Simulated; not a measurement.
Reactions of `[SH][Al]([Br])[Br]`.

Computed with an electronic-structure code on PBE0-D4/def2-TZVP structures; ΔE is electronic, products minus reactants. CBS: MP2 limit from def2 TZ/QZ plus the TZ coupled-cluster correction, frozen cores. This one scheme is used for every species, atoms too. For atomizations the MP2-based limit and the directly extrapolated one differ by several kJ/mol either way, and by 10 to 25 for some Ge, Se and Sn compounds, so smaller differences from it don't rank the levels. No spin–orbit coupling; open shells (•) take unrestricted orbitals. Spin–orbit coupling would lower the free atoms: a little for Al, S; clearly for Br. Bonds to Br are less sure, by a few kJ/mol each and by 10 to 20 or more in all where they break to atoms, as the def2 sets lack core-valence functions. Scalar relativity is left out up to krypton. Each species was taken in one conformer, which may not be the lowest.

Problem. Order these by ΔE at CCSD(T)/CBS, lowest first. (An estimate is asked.)
A. `[SH][Al]([Br])[Br]` + CH₃OH → `C[O][Al]([SH])[Br]` + HBr
B. `[SH][Al]([Br])[Br]` → Al• + 2 Br• + H• + S•
C. `[SH][Al]([Br])[Br]` + HCl → `[SH][Al]([Cl])[Br]` + HBr
D. `[SH][Al]([Br])[Br]` + HBr → `[Br][Al]([Br])[Br]` + H₂S
E. `[SH][Al]([Br])[Br]` + H₂O → `[OH][Al]([Br])[Br]` + H₂S
F. `[SH][Al]([Br])[Br]` + H–F → `[F][Al]([Br])[Br]` + H₂S
G. `[SH][Al]([Br])[Br]` + H₂S → `[SH][Al]([SH])[Br]` + HBr
H. `[SH][Al]([Br])[Br]` + H₂ → `[SH][AlH][Br]` + HBr

Solution. F (-59.5 kJ/mol), D (-43.0 kJ/mol), E (-17.8 kJ/mol), C (+1.7 kJ/mol), A (+26.6 kJ/mol), G (+49.2 kJ/mol), H (+141.0 kJ/mol), B (+1483.1 kJ/mol).

Largest T1 diagnostic: 0.018, for Al•.

Wall times of runs on species here (2 to 9 atoms): PBE0-D4/def2-TZVP relaxation (15 runs), 0.15 s to 2 min each; PBE0-D4/def2-TZVP vibrational analysis (15 runs), 0.15 s to 3.2 min each. They ran on 2 to 4 threads of various AMD EPYC, Arm Neoverse and Intel Xeon processors (where recorded). Some hosts were shared, so the times are rough. The program was a development build.
